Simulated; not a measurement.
Results of a calculation; reference values are marked as such.
All-electron atom: the berkelium ion Bk42+ in [Kr] 4d10 4f9.

Code: a radial shooting solver on a logarithmic mesh with Libxc functionals. Model: scalar-relativistic Kohn-Sham, LDA (Slater exchange, VWN5 correlation), spin-polarised, spherical densities, finite nucleus; open shells are filled with parallel spins first (spin-orbit coupling, left out, can overturn this in heavy ions); Fermi nuclear charge, rms radius 5.82 fm (estimated from 0.836 A^(1/3) + 0.57 fm).

Energy parts (eV):
total: -843907.86
kinetic: 1019537.47
electron-nucleus: -2065164.36
Hartree: 213599.01
exchange-correlation: -11879.99

Orbitals (lengths in bohr, moments of r in powers of bohr; r(max) is where P^2 peaks):
orbital  occ.  eigenvalue (eV)      <r^2>      <r>    r(max)
1s down     1        -133634.2  0.0002250  0.01261  0.007367
1s up       1        -133634.1  0.0002250  0.01261  0.007367
2s up       1        -26847.61   0.003334  0.05286   0.04446
2s down     1        -26847.12   0.003334  0.05286   0.04446
2p up       3        -22194.42   0.003068  0.04999   0.03857
2p down     3        -22193.96   0.003067  0.04998   0.03857
3s up       1        -8096.534    0.02126   0.1362    0.1261
3s down     1        -8088.703    0.02124   0.1361    0.1261
3p up       3        -6817.485    0.02322   0.1414    0.1301
3p down     3        -6809.127    0.02319   0.1413    0.1301
3d up       5        -5799.773    0.01936   0.1288    0.1065
3d down     5        -5793.086    0.01933   0.1287    0.1064
4s up       1        -3223.823    0.09221   0.2861    0.2762
4s down     1        -3212.914    0.09237   0.2863    0.2762
4p up       3        -2788.781     0.1066   0.3067    0.2957
4p down     3        -2778.710     0.1068   0.3070    0.2958
4d up       5        -2393.434     0.1109   0.3112    0.2949
4d down     5        -2383.503     0.1112   0.3117    0.2951
4f up       7        -2006.833    0.09757   0.2923    0.2472
4f down     2        -1995.293    0.09806   0.2930    0.2475

The highest occupied level is 4f down at -1995.3 eV. The spin density at the nucleus is -139.3 e/bohr^3 (1s 0.0, 2s -40.9, 3s -242.2, 4s 143.8). Spin moment in Bohr magnetons: 5. The electron density at the nucleus is 1.048e+07 e/bohr^3 (large components only).

Cost: the run behind this took 0.21 s of wall time on one thread (processor not recorded).
